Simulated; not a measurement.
The nuclear charge of neutral nobelium is varied continuously with 102 electrons held in [Rn] 5f14 7s2. All-electron calculation, scalar-relativistic Kohn-Sham, PBEsol, spin-polarised, spherical densities, point nucleus. Program: a radial shooting solver on a logarithmic mesh with Libxc functionals. By the Hellmann-Feynman theorem dE/dZ = E(electron-nucleus)/Z, the electronic potential at the nucleus. The scalar-relativistic energy here is not variational (the density holds large components alone), so the two differ by a part that grows with Z.

Z      E (hartree)  E(electron-nucleus)/Z (hartree)  HOMO  e(HOMO) (eV)  <r> HOMO (bohr)
101.8  -36394.9699                         -927.543    7s        -2.920            3.917
102    -36584.0677                         -931.001    7s        -4.157            3.741
102.2  -36773.8889                         -934.469    7s        -5.482            3.592
102.4  -36964.4360                         -937.947    7s        -6.888            3.463
102.6  -37155.7116                         -941.437    7s        -8.366            3.351
102.8  -37347.7182                         -944.939    7s        -9.912            3.251
103    -37540.4587                         -948.453    7s       -11.521            3.161

The central difference of E at Z = 102 is -947.298 hartree, to compare with the third column; the second derivative is -18.1 hartree.

Cost: 7 timed runs behind this took 0.39 to 0.43 s of wall time each (median 0.4 s), on one thread (processor not recorded).
